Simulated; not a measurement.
Species: Rg0.9+. Configuration: [Rn] 5f14 6d10 7s0.1 (fractional occupations, a model configuration).

All-electron calculation, Dirac Kohn-Sham, BLYP, spin-unpolarised, spherical densities, finite nucleus; Fermi nuclear charge, rms radius 6.05 fm (estimated from 0.836 A^(1/3) + 0.57 fm). Program: a radial shooting solver on a logarithmic mesh with Libxc functionals.

Energy parts (eV):
part                       energy
total                 -1257132.25
kinetic                1775855.11
electron-nucleus      -3463584.98
Hartree                 449425.22
exchange-correlation    -18827.61

Orbitals (lengths in bohr, moments of r in powers of bohr; r(max) is where P^2 peaks; r(90%) holds 90 % of the orbital's charge):
orbital  occ.  eigenvalue (eV)       <r^4>  r(90%)   <1/r>    r(max)  small-component weight
1s1/2       2        -186732.9   6.626e-08  0.0190   181.6  0.005412                2.01e-01
2s1/2       2        -37765.79   7.992e-06  0.0662   48.51   0.03526                4.95e-02
2p1/2       2        -36806.73   4.172e-06  0.0559   49.16   0.02311                5.02e-02
2p3/2       4        -26505.67  0.00001222  0.0735   28.44   0.03495                3.81e-02
3s1/2       2        -10087.91   0.0002878   0.162   17.03    0.1014                1.74e-02
3p1/2       2        -9612.723   0.0002319   0.154   17.09   0.09223                1.75e-02
3p3/2       4        -7128.569   0.0005027   0.186   11.58    0.1152                1.39e-02
3d3/2       4        -6375.724   0.0003029   0.165   11.48   0.08711                1.38e-02
3d5/2       6        -5946.163   0.0003688   0.173   10.64   0.09275                1.30e-02
4s1/2       2        -2863.071    0.005421   0.334   7.246    0.2246                6.76e-03
4p1/2       2        -2629.980    0.005220   0.332   7.177    0.2188                6.69e-03
4p3/2       4        -1925.346     0.01016   0.391   5.302    0.2609                5.30e-03
4d3/2       4        -1560.505    0.009655   0.388   5.135    0.2469                5.07e-03
4d5/2       6        -1445.549     0.01134   0.404   4.836    0.2578                4.78e-03
4f5/2       6        -966.3873    0.009367   0.387   4.622    0.2110                4.43e-03
4f7/2       8        -932.7121     0.01009   0.394   4.510    0.2156                4.31e-03
5s1/2       2        -734.7345     0.07941   0.651   3.342    0.4482                2.54e-03
5p1/2       2        -630.9497     0.08688   0.666   3.242    0.4524                2.44e-03
5p3/2       4        -430.9182      0.1687   0.786   2.514    0.5319                1.87e-03
5d3/2       4        -279.2411      0.2265   0.849   2.309    0.5507                1.63e-03
5d5/2       6        -250.7685      0.2691   0.886   2.186    0.5734                1.52e-03
5f5/2       6         -73.1354      0.6329    1.09   1.801    0.6211                1.08e-03
5f7/2       8         -67.3104      0.7033    1.12   1.753    0.6339                1.04e-03
6s1/2       2        -132.4982       1.452    1.34   1.470    0.8943                7.35e-04
6p1/2       2         -95.8572       1.981    1.46   1.356    0.9410                6.40e-04
6p3/2       4         -55.9116       4.773    1.81   1.037     1.139                4.22e-04
6d3/2       4         -15.7659       21.26    2.63  0.7535     1.394                2.24e-04
6d5/2       6         -12.9427       30.96    2.88  0.6903     1.487                1.89e-04
7s1/2     0.1         -15.4780       73.05    3.61  0.5169     2.130                1.04e-04

The highest occupied level is 6d5/2 at -12.943 eV. The density falls to 0.001 e/bohr^3 at r = 4.08 bohr. Summed over all electrons, <r^2> = 69.01 bohr^2, which gives a Langevin (diamagnetic) susceptibility term of -54.7 x 10^-6 cm^3/mol. The electron density at the nucleus is 3.199e+07 e/bohr^3.

Timing: the calculation behind this needed 0.21 s of wall time on one thread (processor not recorded).
